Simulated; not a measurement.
Reaction (homolysis of the Ga–S bond): `[CH3][Ga]([SiH3])[SH]` → `[CH3][Ga][SiH3]`• + `[SH]`•

Program: an electronic-structure code. Geometries: PBE0-D4/def2-TZVP. ΔE: electronic, gas phase. CBS: MP2 limit from def2 TZ/QZ plus the TZ coupled-cluster correction, frozen cores. This one scheme is used for every species. Open shells (•) are unrestricted, without spin–orbit coupling. For Ga outer-core shells are correlated without core-valence functions, which leaves a few kJ/mol of doubt a bond. Scalar relativity is left out up to krypton. One conformer a species, not always the lowest.

`[CH3][Ga]([SiH3])[SH]`:

Z-matrix (Å, degrees):
```
C
Ga 1 1.967
H 1 1.094 2 109.2
H 1 1.092 2 110.7 3 -118.3
H 1 1.091 2 111.7 3 120.0
Si 2 2.409 1 127.6 3 74.5
S 2 2.214 1 118.1 3 -104.6
H 6 1.490 2 110.4 1 -58.8
H 6 1.487 2 112.0 1 -179.5
H 6 1.490 2 110.4 1 59.8
H 7 1.344 2 95.5 1 -0.7
```

`[CH3][Ga][SiH3]`•:

Z-matrix (Å, degrees):
```
C
Ga 1 1.991
H 1 1.089 2 112.9
H 1 1.094 2 108.9 3 121.4
H 1 1.094 2 108.9 3 -121.4
Si 2 2.454 1 122.9 3 -179.9
H 6 1.491 2 108.6 1 122.6
H 6 1.494 2 116.8 1 0.7
H 6 1.491 2 108.5 1 -121.0
```

`[SH]`•:

Z-matrix (Å, degrees):
```
S
H 1 1.346
```

```tsv
species	CCSD(T)/CBS(def2) energy (Eh)
`[CH3][Ga]([SiH3])[SH]`	-2653.10192
`[CH3][Ga][SiH3]`•	-2254.63358
`[SH]`•	-398.31908
```

Problem. Work out ΔE.

Solution. ΔE = (-2254.63358) + (-398.31908) − (-2653.10192) = 0.14926 Eh = +391.9 kJ/mol.

Largest T1 diagnostic among the species: 0.014.

The D4 term adds +14.3 kJ/mol with B3LYP and +7.9 kJ/mol with PBE0; it sums over pairs of atoms, weighted by their polarisabilities, and B3LYP, whose exchange is more repulsive, gets the larger term. In def2-TZVPP, CCSD(T) changes the Hartree–Fock value by +105.8 kJ/mol (the triples alone add +11.0 kJ/mol) and MP2 changes it by +124.6 kJ/mol; breaking electron pairs costs correlation energy, which Hartree–Fock lacks.

B3LYP here is the variant with VWN-RPA as its local correlation; programs differ in this.

Wall-clock times of runs on species here (2 to 11 atoms): PBE0-D4/def2-TZVPP single point (3 runs), 1 to 3.6 s each; PBE0-D4/def2-TZVP relaxation (3 runs), 1.9 to 47 s each; PBE0-D4/def2-TZVP vibrational analysis (2 runs), 3.9 to 99 s each; CCSD(T)/def2-TZVPP single point (3 runs), 1.4 s to 2.3 min each. They ran on 2 to 4 threads of various AMD EPYC, Arm Neoverse and Intel Xeon processors. The hosts were shared, and the program was a development build.
